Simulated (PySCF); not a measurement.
Two species compared at the same levels of theory.

First species: C7H6F3 (charge +1).
Atom-mapped SMILES: `[F:1][C:2]([F:3])=[C:4]([F:5])[C@@H:6]1[CH+:7][CH:8]=[CH:9][CH2:10]1` (hydrogens: H11 on C6; H12 on C7; H13 on C8; H14 on C9; H15, H16 on C10)

Geometry (GFN2-xTB, Å), atoms numbered from 1 in this order:
```
atom  x, y, z in Å
F1     2.9478    0.0183    1.3218
C2     2.6696   -0.2930    0.0706
F3     3.7316   -0.5840   -0.6229
C4     1.4165   -0.2722   -0.3838
F5     1.1421   -0.5825   -1.6578
C6     0.1963    0.0756    0.4409
C7    -0.7251   -1.0685    0.5907
C8    -2.0104   -0.7249    0.2343
C9    -2.0255    0.5980   -0.1830
C10   -0.6950    1.1798   -0.1508
H11    0.5648    0.3635    1.4373
H12   -0.4019   -2.0433    0.9218
H13   -2.8646   -1.3788    0.2720
H14   -2.9051    1.1409   -0.4943
H15   -0.6658    2.1330    0.3900
H16   -0.3831    1.4469   -1.1715
```

Second species: C5H5F3O.
SMILES: `C=COC(=C)C(F)(F)F`

Levels: PBE0/def2-SVPD for HOMO energy, LUMO energy, HOMO–LUMO gap, static isotropic polarisability and electronic spatial extent ⟨r²⟩ about the centre of nuclear charge; TDDFT PBE0/def2-SVPD for lowest singlet excitation; TDA PBE0/def2-SVPD for lowest triplet excitation (Tamm–Dancoff); GFN2-xTB for rotational constant A and rotational constant C. Geometries: GFN2-xTB. Each species is one conformer at its optimised geometry, gas phase, non-relativistic unless stated; the electronic structure was computed with PySCF and density fitting.

Dipoles, sizes and rotational constants follow the conformer. The torsions of the flexible species, by atom-mapped SMILES:
- `[F:1][C:2]([F:3])=[C:4]([F:5])[C@@H:6]1[CH+:7][CH:8]=[CH:9][CH2:10]1`: C2–C4–C6–C7 -115°
- `[CH2:1]=[CH:2][O:3][C:4](=[CH2:5])[C:6]([F:7])([F:8])[F:9]`: C1–C2–O3–C4 -162°, C2–O3–C4–C5 17°, O3–C4–C6–F7 59°

```tsv
property	column X	column Y
HOMO energy	-7.28 eV	-11.65 eV
LUMO energy	-0.83 eV	-9.02 eV
HOMO–LUMO gap	6.45 eV	2.63 eV
lowest singlet excitation	5.75 eV	1.59 eV
lowest triplet excitation (Tamm–Dancoff)	3.90 eV	1.44 eV
static isotropic polarisability	70.1 au	79.0 au
electronic spatial extent ⟨r²⟩ about the centre of nuclear charge	1279 bohr²	1496 bohr²
rotational constant A	3.172 GHz	2.996 GHz
rotational constant C	0.891 GHz	0.729 GHz
```

Q: Which column belongs to which species?

A: Column X is the second species and column Y the first. The first has 16 atoms and 74 electrons, the second 14 and 70; their charges are +1 and 0, their HOMO energies -11.65 eV and -7.28 eV.

Q: How does each property change from the first species to the second?

A: HOMO energy +4.37 eV; LUMO energy +8.19 eV; HOMO–LUMO gap +3.82 eV; lowest singlet excitation +4.16 eV; lowest triplet excitation (Tamm–Dancoff) +2.46 eV; static isotropic polarisability -8.9 au; electronic spatial extent ⟨r²⟩ about the centre of nuclear charge -217 bohr²; rotational constant A +0.176 GHz; rotational constant C +0.162 GHz.

On the first: The principal polarisabilities are 57.1, 70.5 and 109.5 au; their mean is the isotropic value. The polarisability is 11.71 Å³ as a volume (1 au = 0.148185 Å³), or 1.07 au for each of the 74 electrons.

On the second: The polarisability is 10.38 Å³ as a volume (1 au = 0.148185 Å³), or 1.00 au for each of the 70 electrons. The principal polarisabilities are 50.6, 67.5 and 92.1 au; their mean is the isotropic value.

Of two timed runs behind this (TDDFT PBE0/def2-SVPD; inputs of 14 to 16 atoms), the shorter took 49 s of wall time and the longer 57 s, on one thread of Arm Neoverse V1 or Arm Neoverse V2. The hosts were shared with other jobs.
